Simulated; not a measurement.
Reactions of `C=C1OC[SiH2]1`.

Computed with an electronic-structure code on PBE0-D4/def2-TZVP structures; ΔE is electronic, products minus reactants. CBS: MP2 limit from def2 TZ/QZ plus the TZ coupled-cluster correction, frozen cores. This one scheme is used for every species, atoms too. For atomizations the MP2-based limit and the directly extrapolated one differ by several kJ/mol either way, and by 10 to 25 for some Ge, Se and Sn compounds, so smaller differences from it don't rank the levels. Functionals use def2-TZVPP. B3LYP here is the variant with VWN-RPA as its local correlation; programs differ in this. No spin–orbit coupling; open shells (•) take unrestricted orbitals. Spin–orbit coupling would lower the free atoms: a little for C, O, Si. One conformer a species, not always the lowest.

```csv
reaction,CCSD(T)/CBS(def2) (kcal/mol)
`C=C1OC[SiH2]1` → `[SiH3]OC1=CC1`,?
`C=C1OC[SiH2]1` → `C#COC[SiH3]`,30.6
`C=C1OC[SiH2]1` → `C[SiH]1C=CO1`,-44.3
`C=C1OC[SiH2]1` → `C=C1[SiH2]C1O`,33.1
`C=C1OC[SiH2]1` → `CC1[SiH2]C1=O`,?
`C=C1OC[SiH2]1` → `C#C[SiH2]CO`,-0.5
`C=C1OC[SiH2]1` → 3 C• + 6 H• + O• + Si•,?
`C=C1OC[SiH2]1` → `[SiH3]C1=CCO1`,9.7
`C=C1OC[SiH2]1` → `O=C1CC[SiH2]1`,-17.7
```

Problem. Fill in the missing values. (An estimate is asked.)

Solution. The program gave: `C=C1OC[SiH2]1` → `[SiH3]OC1=CC1`: +5.7 kcal/mol; `C=C1OC[SiH2]1` → `CC1[SiH2]C1=O`: +6.7 kcal/mol; `C=C1OC[SiH2]1` → 3 C• + 6 H• + O• + Si•: +1018.6 kcal/mol.

Largest T1 diagnostic: 0.023, for `C=C1[SiH2]C1O`.

Wall-clock times of runs on species here (11 atoms): PBE0-D4/def2-TZVPP single point (9 runs), 1.8 to 7 s each; PBE0-D4/def2-TZVP relaxation (9 runs), 14 to 57 s each; CCSD(T)/def2-TZVPP single point (9 runs), 62 s to 2.4 min each; PBE0-D4/def2-TZVP vibrational analysis (4 runs), 98 s to 2.9 min each. They ran on 4 threads of various AMD EPYC, Arm Neoverse and Intel Xeon processors. The hosts were shared with other jobs. The program was a development build.
